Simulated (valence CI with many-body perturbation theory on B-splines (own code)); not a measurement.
## E1 line list for Fr54+

Computed by configuration interaction combined with many-body perturbation theory (CI+MBPT): five valence electrons over a frozen Dirac-Fock core [Ar] 3d10, a basis of 11 s, 11 p, 10 d, 8 f, 5 g, 2 h functions for each j, with the one-electron correlation potential Σ1 (screened to all orders), the two-electron term Σ2, the three-electron term Σ3, Breit, model QED; selected single and double excitations, second order for the rest, scaled by the run's own slope (own B-spline code, finite nucleus).

No measured spectrum was set against this ion. As an estimate, large intervals hold to a few tenths of a per cent, small ones and those within an open d or f shell to about a per cent. Among the levels kept, up to 2100 cm⁻¹ of a level comes from second order outside the variational space, and about a tenth of that is noise between levels of different J, which matters for small intervals.

Lines 1 to 50 of 585 in falling wavelength, among levels below 7225.2 × 10³ cm⁻¹, chosen from the strongest by gf and those to the six lowest levels. Wavelengths and rates use the calculated energies. Electric multipoles are in the length gauge with retardation, E1 and E2 with the static RPA response of the core. Weak lines are less certain than strong ones. Lines between different terms over intervals too small for the method are left out, as are lines whose strength nearly cancels. Where a level lies close to another of its J and parity, the split of strength between their lines is uncertain. The highest levels of a list are the least certain.

Levels are named by their leading jj configuration (3d3/2^4 stands for four electrons in 3d with j = 3/2), which in mixed levels can hold well under half, so a name can repeat and another be missing. Letters in brackets count levels of one name in rising energy.

| λ vac (nm) | Upper | Lower | A (s⁻¹) | log gf | Branch % |
| --- | --- | --- | --- | --- | --- |
| 11.51 | (4s 4p1/2^2 4d3/2^2) J=5/2 | (4s^2 4p1/2 4d3/2^2) J=3/2 | 1.16e+10 | -0.86 | 8.6 |
| 11.11 | (4s 4p1/2 4p3/2^2 4d3/2) J=7/2 [a] | (4s^2 4p3/2^2 4d3/2) J=5/2 | 7.99e+09 | -0.93 | 0.8 |
| 10.95 | (4s 4p1/2^2 4p3/2 4d3/2) J=7/2 | (4s^2 4p1/2 4p3/2 4d3/2) J=5/2 [b] | 1.20e+10 | -0.76 | 15.4 |
| 10.71 | (4s 4p1/2^2 4d3/2 4d5/2) J=9/2 | (4s^2 4p1/2 4d3/2 4d5/2) J=7/2 [b] | 1.13e+10 | -0.71 | 4.7 |
| 10.35 | (4s 4p1/2 4p3/2^2 4d3/2) J=9/2 | (4s^2 4p3/2^2 4d3/2) J=7/2 | 1.74e+10 | -0.55 | 1.7 |
| 10.18 | (4s 4p1/2^2 4d3/2 4d5/2) J=7/2 [b] | (4s^2 4p1/2 4d3/2 4d5/2) J=7/2 [b] | 7.76e+09 | -1.02 | 1.9 |
| 10.16 | (4s 4p1/2^2 4p3/2 4f5/2) J=7/2 [a] | (4s^2 4p1/2 4p3/2 4f5/2) J=5/2 [c] | 8.87e+09 | -0.96 | 1.1 |
| 10.14 | (4s 4p1/2^2 4d3/2^2) J=1/2 | (4s^2 4p1/2 4d3/2^2) J=1/2 | 3.57e+10 | -0.96 | 22.4 |
| 10.06 | (4s 4p1/2^2 4p3/2 4d5/2) J=9/2 | (4s^2 4p1/2 4p3/2 4d5/2) J=9/2 | 1.38e+10 | -0.68 | 34.0 |
| 9.964 | (4s 4p1/2^2 4p3/2 4d5/2) J=7/2 [a] | (4s^2 4p1/2 4p3/2 4d5/2) J=7/2 [b] | 8.66e+09 | -0.99 | 1.3 |
| 9.922 | (4s 4p1/2^2 4p3/2 4f7/2) J=11/2 | (4s^2 4p1/2 4p3/2 4f7/2) J=11/2 | 1.54e+10 | -0.56 | 4.0 |
| 9.884 | (4s 4p1/2 4p3/2^2 4d3/2) J=5/2 [c] | (4s^2 4p3/2^2 4d3/2) J=3/2 [b] | 1.49e+10 | -0.88 | 0.5 |
| 9.872 | (4s 4p1/2^2 4p3/2 4d5/2) J=7/2 [a] | (4s^2 4p1/2 4p3/2 4d5/2) J=5/2 [b] | 1.25e+10 | -0.84 | 1.8 |
| 9.740 | (4s 4p1/2^2 4p3/2^2) J=5/2 | (4s^2 4p1/2 4p3/2^2) J=5/2 | 1.56e+10 | -0.87 | 3.3 |
| 9.673 | (4s 4p1/2^2 4p3/2 4f7/2) J=9/2 [a] | (4s^2 4p1/2 4p3/2 4f5/2) J=7/2 [b] | 2.04e+10 | -0.54 | 3.7 |
| 9.669 | (4s 4p1/2^2 4p3/2 4f7/2) J=9/2 [a] | (4s^2 4p1/2 4p3/2 4f7/2) J=9/2 [b] | 1.38e+10 | -0.71 | 2.5 |
| 9.654 | (4s 4p1/2 4p3/2^2 4d5/2) J=11/2 | (4s^2 4p3/2^2 4d5/2) J=9/2 | 2.38e+10 | -0.40 | 4.9 |
| 9.627 | (4s 4p1/2^2 4p3/2 4f5/2) J=9/2 | (4s^2 4p1/2 4p3/2 4f7/2) J=7/2 [a] | 1.79e+10 | -0.60 | 2.1 |
| 9.626 | (4s 4p1/2^2 4d5/2^2) J=9/2 | (4s^2 4p1/2 4d5/2^2) J=7/2 | 2.65e+10 | -0.43 | 1.9 |
| 9.621 | (4s 4p1/2^2 4d3/2^2) J=3/2 | (4s^2 4p1/2 4d3/2^2) J=5/2 | 3.21e+10 | -0.75 | 25.0 |
| 9.603 | (4s 4p1/2^2 4d5/2^2) J=9/2 | (4s^2 4p1/2 4d5/2^2) J=9/2 | 1.66e+10 | -0.64 | 1.2 |
| 9.561 | (4s 4p1/2^2 4p3/2 4f7/2) J=7/2 [a] | (4s^2 4p1/2 4p3/2 4f7/2) J=5/2 [a] | 1.33e+10 | -0.84 | 3.1 |
| 9.561 | (4s 4p1/2^2 4p3/2 4f5/2) J=9/2 | (4s^2 4p1/2 4p3/2 4f5/2) J=9/2 | 1.72e+10 | -0.63 | 2.1 |
| 9.531 | (4s 4p1/2^2 4d3/2 4d5/2) J=7/2 [a] | (4s^2 4p1/2 4d3/2 4d5/2) J=5/2 | 1.16e+10 | -0.90 | 3.0 |
| 9.529 | (4s 4p1/2^2 4p3/2 4f7/2) J=11/2 | (4s^2 4p1/2 4p3/2 4f7/2) J=9/2 [a] | 2.58e+10 | -0.38 | 6.7 |
| 9.467 | (4s 4p1/2^2 4p3/2 4d5/2) J=9/2 | (4s^2 4p1/2 4p3/2 4d5/2) J=7/2 [a] | 2.67e+10 | -0.45 | 65.8 |
| 9.454 | (4s 4p1/2 4p3/2^2 4d5/2) J=9/2 [b] | (4s^2 4p3/2^2 4d5/2) J=7/2 | 2.46e+10 | -0.48 | 3.6 |
| 9.439 | (4s 4p1/2 4p3/2^2 4d5/2) J=7/2 [e] | (4s^2 4p3/2^2 4d5/2) J=5/2 [b] | 2.51e+10 | -0.57 | 0.9 |
| 9.417 | (4s 4p1/2 4p3/2^2 4d3/2) J=7/2 [b] | (4s^2 4p3/2^2 4d3/2) J=5/2 | 9.06e+09 | -1.02 | 0.2 |
| 9.405 | (4s 4p1/2^2 4p3/2 4d3/2) J=7/2 | (4s^2 4p1/2 4p3/2 4d3/2) J=7/2 | 1.93e+10 | -0.69 | 24.8 |
| 9.383 | (4s 4p1/2^2 4p3/2 4d3/2) J=5/2 [a] | (4s^2 4p1/2 4p3/2 4d3/2) J=5/2 [a] | 1.93e+10 | -0.82 | 26.2 |
| 9.382 | (4s 4p1/2^2 4p3/2 4d5/2) J=5/2 [a] | (4s^2 4p1/2 4p3/2 4d5/2) J=5/2 [a] | 2.03e+10 | -0.79 | 3.0 |
| 9.374 | (4s 4p1/2^2 4d3/2 4d5/2) J=7/2 [a] | (4s^2 4p1/2 4d3/2 4d5/2) J=7/2 [a] | 2.05e+10 | -0.67 | 5.3 |
| 9.353 | (4s 4p1/2^2 4d3/2 4d5/2) J=5/2 [a] | (4s^2 4p1/2 4d3/2 4d5/2) J=5/2 | 1.80e+10 | -0.85 | 3.9 |
| 9.330 | (4s 4p1/2^2 4p3/2 4f5/2) J=7/2 [a] | (4s^2 4p1/2 4p3/2 4f5/2) J=7/2 [a] | 1.69e+10 | -0.75 | 2.0 |
| 9.323 | (4s 4p1/2^2 4p3/2 4d3/2) J=5/2 [b] | (4s^2 4p1/2 4p3/2 4d3/2) J=5/2 [b] | 1.23e+10 | -1.02 | 0.6 |
| 9.315 | (4s 4p1/2^2 4p3/2 4f7/2) J=3/2 | (4s^2 4p1/2 4p3/2 4f7/2) J=5/2 [b] | 3.16e+10 | -0.78 | 6.6 |
| 9.294 | (4s 4p1/2^2 4d5/2^2) J=5/2 | (4s^2 4p1/2 4d5/2^2) J=3/2 | 2.69e+10 | -0.68 | 1.9 |
| 9.281 | (4s 4p1/2^2 4d5/2^2) J=5/2 | (4s^2 4p1/2 4d5/2^2) J=5/2 | 2.21e+10 | -0.77 | 1.6 |
| 9.266 | (4s 4p1/2^2 4p3/2 4f5/2) J=7/2 [a] | (4s^2 4p1/2 4p3/2 4f5/2) J=5/2 [a] | 1.30e+10 | -0.87 | 1.6 |
| 9.248 | (4s 4p1/2^2 4p3/2^2) J=5/2 | (4s^2 4p1/2 4p3/2^2) J=3/2 | 2.27e+10 | -0.76 | 4.8 |
| 9.248 | (4p1/2^2 4p3/2^3) J=3/2 | (4s 4p1/2 4p3/2^3) J=3/2 [b] | 2.26e+10 | -0.94 | 0.8 |
| 9.232 | (4s 4p1/2^2 4p3/2 4d5/2) J=7/2 [b] | (4s^2 4p1/2 4p3/2 4d5/2) J=5/2 [b] | 1.18e+10 | -0.92 | 0.7 |
| 9.231 | (4s 4p1/2^2 4d3/2 4d5/2) J=9/2 | (4s^2 4p1/2 4d3/2 4d5/2) J=9/2 | 2.20e+10 | -0.55 | 9.2 |
| 9.204 | (4s 4p1/2^2 4p3/2 4d5/2) J=5/2 [a] | (4s^2 4p1/2 4p3/2 4d5/2) J=3/2 [a] | 2.62e+10 | -0.70 | 3.8 |
| 9.204 | (4s 4p1/2^2 4d5/2^2) J=1/2 | (4s^2 4p1/2 4d5/2^2) J=1/2 | 5.48e+10 | -0.86 | 4.9 |
| 9.202 | (4s 4p1/2^2 4d3/2 4d5/2) J=5/2 [a] | (4s^2 4p1/2 4d3/2 4d5/2) J=7/2 [a] | 1.48e+10 | -0.95 | 3.2 |
| 9.181 | (4s 4p1/2 4p3/2^3) J=5/2 | (4s^2 4p3/2^3) J=3/2 | 2.59e+10 | -0.71 | 1.7 |
| 9.163 | (4s 4p1/2^2 4p3/2 4f7/2) J=5/2 [a] | (4s^2 4p1/2 4p3/2 4f7/2) J=7/2 [b] | 1.94e+10 | -0.83 | 2.3 |
| 9.149 | (4s 4p1/2^2 4p3/2 4d5/2) J=1/2 | (4s^2 4p1/2 4p3/2 4d5/2) J=3/2 [b] | 4.16e+10 | -0.98 | 5.8 |

How does gf follow from A for the line at 10.35 nm?

gf = 1.4992 × (2J+1)_upper × A / σ², with σ = 966048 cm⁻¹ and 2J+1 = 10: gf = 0.279.

The calculation behind this took 3.7 min (wall time) on one thread of Intel Xeon 6975P-C (Granite Rapids). The host was shared with other jobs.
